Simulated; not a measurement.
Program: an electronic-structure code.

Input file:

```yaml
crystal:
  periodic: [false, false, false]
  atoms:
    - { symbol: W, position_ang: [0.166462, 0.01416, 0.277187] }
    - { symbol: O, position_ang: [0.665809, -0.171887, 2.037685] }
    - { symbol: H, position_ang: [0.136788, -0.593386, 2.728802] }
    - { symbol: H, position_ang: [1.315801, 0.899893, -0.585616] }
    - { symbol: H, position_ang: [-0.301446, 1.605338, -0.079774] }
    - { symbol: H, position_ang: [-1.495397, 0.227827, 0.006433] }
    - { symbol: H, position_ang: [-0.599126, -1.341759, -0.399407] }
    - { symbol: H, position_ang: [1.139908, -0.921588, -0.748111] }
basis:
  gaussian: { orbitals: def2-mTZVP }
hamiltonian:
  xc: pbe0
neb:
  order_check: false
  images: 5
  f_tol: 0.05
  max_iterations: 8
  initial_path: linear
  final_atoms:
    - { symbol: W, position_ang: [-0.33132092, -0.01082878, -0.35531187] }
    - { symbol: O, position_ang: [0.5224673, 0.36990422, 1.66043448] }
    - { symbol: H, position_ang: [0.38599061, -0.35040064, 2.28738787] }
    - { symbol: H, position_ang: [1.46690688, 0.566914, 1.65534109] }
    - { symbol: H, position_ang: [0.2939192, 1.56306756, -0.68094997] }
    - { symbol: H, position_ang: [-1.81358244, -0.13061389, 0.51696917] }
    - { symbol: H, position_ang: [0.81135495, -1.26077028, -0.09945126] }
    - { symbol: H, position_ang: [-0.3069366, -1.02867419, -1.74722051] }
  relax_end_points: true
```

Command:

```bash
$ dft run input.yaml --threads 1 --pin off --max-ram 2048MiB --backend cpu --events-out ev --progress --plain --runs-dir out
```

Question: What happens when this is run?

Answer: The program refused the input.

```
Error: invalid value for `basis.gaussian`: such a run doesn't read neb.relax_end_points; remove what it names
```

Cost: the PBE0/def2-mTZVP path search behind this (8 atoms in its input) lasted 0.03 s of wall time on one thread of Arm Neoverse V1. The host was shared, and the program was a development build.
